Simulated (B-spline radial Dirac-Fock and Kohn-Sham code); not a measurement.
Auger decay of the M2 hole in Db⁶⁺

System: Db⁶⁺ in the configuration [Rn] 5f13 (tabulated as the ground configuration, which this calculation does not bear out).

The computed values come from a radial B-spline solver: independent-particle radiative and Coulomb Auger rates from relativistic LDA hole-state orbitals, with Dirac-Fock energies. Kinetic energies are configuration averages from the vacuum level; the two-hole energies are estimated from single-hole states.

```csv
transition,kinetic energy (eV),width (meV),share (%)
M2-M4N2,220.4,875,5.4
M2-M3N5,447.1,338,2.1
M2-M5N2,546.7,982,6.1
M2-M4N3,729.2,346,2.1
M2-M3N6,–,444,2.7
M2-M3N7,–,329,2.0
M2-M4N5,1158.3,628,3.9
M2-M4N6,–,2630,16.2
M2-M4N7,–,4190,25.8
M2-M4O7,2378.4,463,2.9
```

A dash stands for an energy that rests on an unreliable hole state.

Coster-Kronig rates are the weakest part of this model and often come out 1.5 to 2.5 times too large. The listed channels hold 69 % of the non-radiative rate. Summed by principal shells, of 16.2 eV in all: MMN 73.5 %, MMO 12.7 %, MNN 8.9 %, MNO 3.2 %, MMP 1.0 %, MNP 0.3 %.
